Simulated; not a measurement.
`C=C[Si](O)(O)O` and `C=CO[Si](O)(O)O` differ in one atom or group.

PBE0-D4/def2-TZVP geometries, multiplicity 1. Each molecule was computed in one conformer, which needn't be the lowest.

| property | `C=C[Si](O)(O)O` |
| --- | --- |
| HOMO–LUMO gap (PBE/def2-TZVPP) / eV | 5.40 |
| LUMO energy (PBE0/def2-TZVPP) / eV | -0.46 |
| HOMO energy (B3LYP/def2-TZVPP) / eV | -7.82 |
| HOMO energy (PBE/def2-TZVPP) / eV | -6.87 |
| size of the dipole moment (B3LYP/def2-TZVPP) / D | 1.28 |
| HOMO energy (PBE0/def2-TZVPP) / eV | -8.07 |

(1) What does the change do to each property? (Estimate.)

## Answers

(1) Computed: 
| property | `C=CO[Si](O)(O)O` | shift |
| --- | --- | --- |
| HOMO–LUMO gap (PBE/def2-TZVPP) / eV | 5.28 | -0.12 |
| LUMO energy (PBE0/def2-TZVPP) / eV | 0.50 | 0.96 |
| HOMO energy (B3LYP/def2-TZVPP) / eV | -6.69 | 1.13 |
| HOMO energy (PBE/def2-TZVPP) / eV | -5.70 | 1.17 |
| size of the dipole moment (B3LYP/def2-TZVPP) / D | 0.91 | -0.37 |
| HOMO energy (PBE0/def2-TZVPP) / eV | -6.91 | 1.16 |

With PBE0 the HOMO rises by 1.16 eV and the LUMO rises by 0.96 eV, so the gap narrows by about 0.20 eV. PBE moves the HOMO by 1.17 eV and ωB97M-V by 1.16 eV. Dipoles are sizes alone; their direction can turn.

B3LYP here is the variant with VWN-RPA as its local correlation; programs differ in this.

Positive LUMOs are unbound, so they and the gaps depend on the basis.

Wall times of runs on species here (12 to 13 atoms): PBE0-D4/def2-TZVPP single point (2 runs), 2.9 to 3.8 s each on 2 to 4 threads, plus one NVIDIA H100 GPU for one of the runs; PBE0-D4/def2-TZVP vibrational analysis, 3.7 min on 4 threads. They ran on AMD EPYC 7R13 or Arm Neoverse V1. The hosts and some GPUs were shared with other jobs. The program was a development build.
